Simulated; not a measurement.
Reactions of CH₈SeSi₂, SMILES `[SiH3][SiH2]C[SeH]`.

Computed with an electronic-structure code on PBE0-D4/def2-TZVP structures; ΔE is electronic, products minus reactants. CCSD(T)/CBS adds triple-zeta CCSD(T) − MP2 to the extrapolated MP2 energy (def2 sets, frozen cores). This one scheme is used for every species. Functionals use def2-TZVPP. For Ge, Mg, Se outer-core shells are correlated without core-valence functions, which leaves a few kJ/mol of doubt a bond. Scalar relativity is left out up to krypton. One conformer a species, not always the lowest.

```tsv
reaction	CCSD(T)/CBS(def2) (eV)
`[SiH3][SiH2]C[SeH]` + `SC1=C[SiH2]1` → `S[SiH2]C[SeH]` + `[SiH3]C1=C[SiH2]1`	?
`[SiH3][SiH2]C[SeH]` → `[SiH3]C[SeH]` + `[SiH2]`	2.48
`[SiH3][SiH2]C[SeH]` + `BCS` → `BCS[SiH2][SiH3]` + `C[SeH]`	-0.61
`[SiH3][SiH2]C[SeH]` + `OCF` → `FCO[SiH2][SiH3]` + `C[SeH]`	?
`[SiH3][SiH2]C[SeH]` + `OC(O)(O)O` → `OC(O)(O)O[SiH3]` + `[SiH3]C[SeH]`	-0.80
`[SiH3][SiH2]C[SeH]` + `N=CO` → `N=COC[SeH]` + `[SiH3][SiH3]`	?
`[SiH3][SiH2]C[SeH]` + `OCO` → `OC(O)[SiH2][SiH3]` + `C[SeH]`	0.32
`[SiH3][SiH2]C[SeH]` + `[OH][Mg][F]` → `[F][Mg][O][SiH3]` + `[SiH3]C[SeH]`	-1.22
`[SiH3][SiH2]C[SeH]` + `N[SiH2][GeH3]` → `[SiH3][SiH2][SiH2][GeH3]` + `NC[SeH]`	1.07
`[SiH3][SiH2]C[SeH]` + H₂S → `S[SiH2]C[SeH]` + SiH₄	-0.57
```

Problem. Fill in the missing values. (An estimate is asked.)

Solution. The calculation gave: `[SiH3][SiH2]C[SeH]` + `SC1=C[SiH2]1` → `S[SiH2]C[SeH]` + `[SiH3]C1=C[SiH2]1`: -0.98 eV; `[SiH3][SiH2]C[SeH]` + `OCF` → `FCO[SiH2][SiH3]` + `C[SeH]`: -0.75 eV; `[SiH3][SiH2]C[SeH]` + `N=CO` → `N=COC[SeH]` + `[SiH3][SiH3]`: +1.04 eV.

Largest T1 diagnostic: 0.014, for `[SiH2]`.

Wall times of runs on species here (3 to 14 atoms): PBE0-D4/def2-TZVPP single point (25 runs), 0.25 to 6 s each; PBE0-D4/def2-TZVP relaxation (25 runs), 0.6 to 80 s each; CCSD(T)/def2-TZVPP single point (25 runs), 0.3 s to 14 min each; PBE0-D4/def2-TZVP vibrational analysis (19 runs), 0.9 s to 4.6 min each. They ran on 2 to 8 threads of various AMD EPYC, Arm Neoverse and Intel Xeon processors (where recorded). Some hosts were shared, and the program was a development build.
